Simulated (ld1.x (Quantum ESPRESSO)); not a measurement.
Building the TM semilocal potential for Am (PBE, scalar-relativistic).

```json
{
  "Element": "Am (Z = 95)",
  "Generator": "ld1.x (Quantum ESPRESSO) 7.5",
  "Type": "norm-conserving Troullier–Martins (semilocal form)",
  "Functional": "PBE",
  "Relativity": "scalar-relativistic",
  "Frozen core": "[Xe] 4f14 5d10",
  "Valence charge": "17",
  "Reference configuration": "5f7 6s2 6p6 6d0 7s1 7p0 (charge +1)",
  "Partial waves": "6s (bound): rc 1.65 bohr; 6p (bound): rc 2.40 bohr; 5f (bound): rc 0.95 bohr; 6d (bound, empty): rc 3.85 bohr",
  "Local potential": "the d channel",
  "Core correction": "none"
}
```

Occupied shells without a wave of their own: 7s. They enter only through the test configuration that unscreens the potential.

All-electron outer shells of the reference configuration (PBE, scalar-relativistic, ld1.x):

```tsv
shell	level (eV)	outermost node (bohr)	outermost maximum (bohr)
5p	-239.00	0.39	0.67
5d	-117.42	0.41	0.75
6s	-57.16	0.73	1.26
6p	-29.20	0.83	1.52
7s	-9.03	1.65	3.27
5f	-8.81	0.41	0.96
6d	-6.73	1.01	2.33
7p	-5.08	2.11	4.46
```

(1) Estimate the cutoffs (Ry, on a coarse ladder) from which the occupation-weighted sum of valence levels, in a spherical-Bessel basis at the reference potential, stays within 10 and 1 mRy of its value at 400 Ry.

(2) Which valence shell sets the plane-wave cutoff?

Answers

(1) 200 Ry and 260 Ry.

(2) 5f: its level needs 230 Ry to come within 1 mRy, against 90 Ry for 6s.

Its largest configuration-test error is +309 meV (5f6 6s2 6p6 6d0 7s2 7p0). 1 of 7 tests not solved or not reliable. Not counted: 5f7 6s2 6p6 6d0 7s0 7p1 (solver errors, printed error -2.2 eV).

The run behind this needed 5.8 s (wall time) on one thread (processor not recorded).
